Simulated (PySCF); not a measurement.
PySCF was given this input:
```python
from pyscf import gto, scf, dft

mol = gto.Mole()
mol.atom = '''
    Se   -0.374042    0.535242    1.011031
    Si   -0.966617    2.173713   -0.439961
    H    -1.834219    3.054378    0.325248
    H    -1.662900    1.569465   -1.573211
    H     0.234874    2.860330   -0.905258
    Si    0.560922   -1.089427   -0.406648
    C    -0.862226   -1.953563   -1.336911
    C     1.474908   -2.280855    0.762005
    C     1.748877   -0.225899   -1.623798
    H    -0.489275   -2.758211   -1.962301
    H    -1.578373   -2.375626   -0.638224
    H    -1.396343   -1.255264   -1.974732
    H     0.797367   -2.675737    1.512995
    H     2.279364   -1.770780    1.283087
    H     1.900997   -3.116766    0.216707
    H     2.481063    0.374274   -1.091957
    H     1.208922    0.431136   -2.299546
    H     2.286324   -0.953541   -2.223119
'''
mol.basis = 'pcseg-0'
mol.charge = 0
mol.spin = 0
mol.verbose = 4
mol.max_memory = 1800
mol.build()

mf = dft.RKS(mol)
mf.xc = 'pbe0'
mf = mf.density_fit(auxbasis='def2-universal-jkfit')
mf.kernel()
```

Task: Estimate the HOMO-LUMO gap that DF-PBE0/pcseg-0 run with PySCF returns for this input.

Result: 6.77 eV

Task: Predict the Mulliken (on the basis functions themselves) charges in atom order from DF-PBE0/pcseg-0.

Result: Se1 -0.42, Si2 0.27, H3 -0.02, H4 -0.04, H5 -0.03, Si6 1.33, C7 -1.15, C8 -1.15, C9 -1.16, H10 0.25, H11 0.27, H12 0.26, H13 0.27, H14 0.27, H15 0.26, H16 0.27, H17 0.26, H18 0.26

Task: Roughly what does it cost on one core?

Result: very roughly 17 core-seconds.
